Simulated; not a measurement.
Q: Fr3+, 84 electrons, occupied as [Hg] 6p(up 3, down 1). Calculated with a radial shooting solver on a logarithmic mesh with Libxc functionals: scalar-relativistic Kohn-Sham, BLYP, spin-polarised, spherical densities, finite nucleus; Fermi nuclear charge, rms radius 5.6951 fm. Some entries of the table are withheld. Estimate them.

orbital  occ.  eigenvalue (eV)  r(max) (bohr)
1s up       1        -101345.9       0.008955
1s down     1        -101345.8       0.008955
2s up       1        -18565.30        0.05253
2s down     1        -18565.27        0.05253
2p up       3        -15706.22        0.04426
2p down     3        -15706.18        0.04426
3s up       1        -4600.573         0.1483
3s down     1        -4600.536         0.1483
3p up       3        -3794.374         0.1497
3p down     3        -3794.332         0.1497
3d up       5        -3032.209         0.1221
3d down     5        -3032.169         0.1221
4s up       1        -1133.845         0.3316
4s down     1        -1133.781         0.3316
4p up       3        -869.8378         0.3519
4p down     3        -869.7709         0.3519
4d up       5        -583.2084         0.3561
4d down     5        -583.1344         0.3561
4f up       7        -272.0439         0.3141
4f down     7        -271.9637         0.3141
5s up       1        -249.3193         0.7036
5s down     1        -249.1470         0.7037
5p up       3        -171.2190         0.7821
5p down     3        -171.0485         0.7822
5d up       5         -85.1798            (1)
5d down     5         -84.8751            (2)
6s up       1              (3)          1.563
6s down     1              (4)          1.554
6p up       3         -37.2917          1.868
6p down     1         -35.8812          1.864

A: 
(1) 5d up r(max) (bohr): 0.9065
(2) 5d down r(max) (bohr): 0.9061
(3) 6s up eigenvalue (eV): -55.0082
(4) 6s down eigenvalue (eV): -53.7307

The calculation behind this took 0.3 s on one thread of Arm Neoverse V2. The host was shared, so the time is rough.
